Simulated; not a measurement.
Reactions of CH₆FNSiTe, SMILES `N[SiH2]C(F)[TeH]`.

Calculated with an electronic-structure code (gas phase, PBE0-D4/def2-TZVP geometries, no zero-point term in ΔE). CCSD(T)/CBS is the MP2 limit (def2-TZVPP, def2-QZVPP) plus CCSD(T) − MP2 in def2-TZVPP, frozen cores. This one scheme is used for every species. Functionals use def2-TZVPP. def2 core potentials past Kr. For Te outer-core shells are correlated without core-valence functions, which leaves a few kJ/mol of doubt a bond. One conformer a species, not always the lowest.

```csv
reaction,CCSD(T)/CBS(def2) (kJ/mol)
`N[SiH2]C(F)[TeH]` + `C#CS` → `SC#C[TeH]` + `N[SiH2]CF`,-2
`N[SiH2]C(F)[TeH]` + H₂ → `FC[TeH]` + `N[SiH3]`,?
`N[SiH2]C(F)[TeH]` + H–F → `N[SiH2]F` + `FC[TeH]`,-152
`N[SiH2]C(F)[TeH]` + `CC=C=O` → `O=C=C[TeH]` + `CC(F)[SiH2]N`,-15
`N[SiH2]C(F)[TeH]` + H₂O → `O[SiH2]C(F)[TeH]` + NH₃,?
`N[SiH2]C(F)[TeH]` + `C=N` → `C=NC(F)[SiH2]N` + H₂Te,-2
`N[SiH2]C(F)[TeH]` + `N[Si](F)(F)[SiH3]` → `N[SiH2][Si](N)(F)F` + `FC([SiH3])[TeH]`,20
`N[SiH2]C(F)[TeH]` + `F[SiH2]S[SiH3]` → `N[SiH2]S[SiH2]F` + `FC([SiH3])[TeH]`,-1
`N[SiH2]C(F)[TeH]` + `N[SiH](S)Cl` → `N[SiH2]S[SiH](N)Cl` + `FC[TeH]`,?
`N[SiH2]C(F)[TeH]` → `C[Te][SiH](N)F`,-312
```

**Question.** Fill in the missing values. (Estimate.)

**Answer.** Computed: `N[SiH2]C(F)[TeH]` + H₂ → `FC[TeH]` + `N[SiH3]`: -14.3 kJ/mol; `N[SiH2]C(F)[TeH]` + H₂O → `O[SiH2]C(F)[TeH]` + NH₃: -36.0 kJ/mol; `N[SiH2]C(F)[TeH]` + `N[SiH](S)Cl` → `N[SiH2]S[SiH](N)Cl` + `FC[TeH]`: -76.1 kJ/mol.

Largest T1 diagnostic: 0.015, for `CC=C=O`.

Wall-clock times of runs on species here (2 to 13 atoms): PBE0-D4/def2-TZVPP single point (26 runs), 0.05 to 7.5 s each on 2 to 4 threads, plus one NVIDIA H100 GPU for 3 of the runs; PBE0-D4/def2-TZVP vibrational analysis (18 runs), 0.15 s to 8.5 min each on 2 to 4 threads. They ran on various AMD EPYC, Arm Neoverse and Intel Xeon processors (where recorded). Some hosts and some GPUs were shared with other jobs. The program was a development build.
